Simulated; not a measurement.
Species: the holmium ion Ho2+. Configuration: [Xe] 4f11 (the NIST ground configuration). Calculated with a radial shooting solver on a logarithmic mesh with Libxc functionals: scalar-relativistic Kohn-Sham, SCAN, spin-polarised, spherical densities, finite nucleus; open shells are filled with parallel spins first (spin-orbit coupling, left out, can overturn this in heavy ions); meta-GGA in the generalised Kohn-Sham scheme; Fermi nuclear charge, rms radius 5.2022 fm.

Normalised radial functions P(r) = r R(r), r in bohr:

```
   r/bohr * 4d down, o 5s down, + 5p up (the largest magnitude, 1.37, reaches the edge; | marks zero, & curves that meet)
 0.001133                             &o
 0.001732                             &o
 0.002625                             & o
 0.003979                             & o
  0.00608                             &  o
 0.009217                             *+ o
  0.01397                             * +o
  0.02135                             |& +
  0.03236                           o | * +
  0.04906                        o    |   +*
  0.07497                         o   | +       *
   0.1136                          +  | o             *
   0.1723                       +     |      o      *
   0.2632                          *  &
    0.399      *           o          |        +
   0.6049  *                         o|  +
   0.9243               *+            |                 o
    1.401           +              *  |                 o
    2.124                  +          *      o
    3.246                          +  *o
     4.92                             &
```

4d down: eigenvalue -174.11 eV, 1 radial node at r = 0.251 bohr, <r> = 0.598 bohr, 90 % of the charge inside 0.899 bohr. 5s down: eigenvalue -65.240 eV, 4 radial nodes at r = 0.0251, 0.0994, 0.259, 0.616 bohr, <r> = 1.28 bohr, 90 % of the charge inside 1.86 bohr. 5p up: eigenvalue -40.736 eV, 3 radial nodes at r = 0.0894, 0.262, 0.660 bohr, <r> = 1.50 bohr, 90 % of the charge inside 2.21 bohr.

Time and hardware: the calculation behind this took 0.19 s of wall time on one thread (processor not recorded).
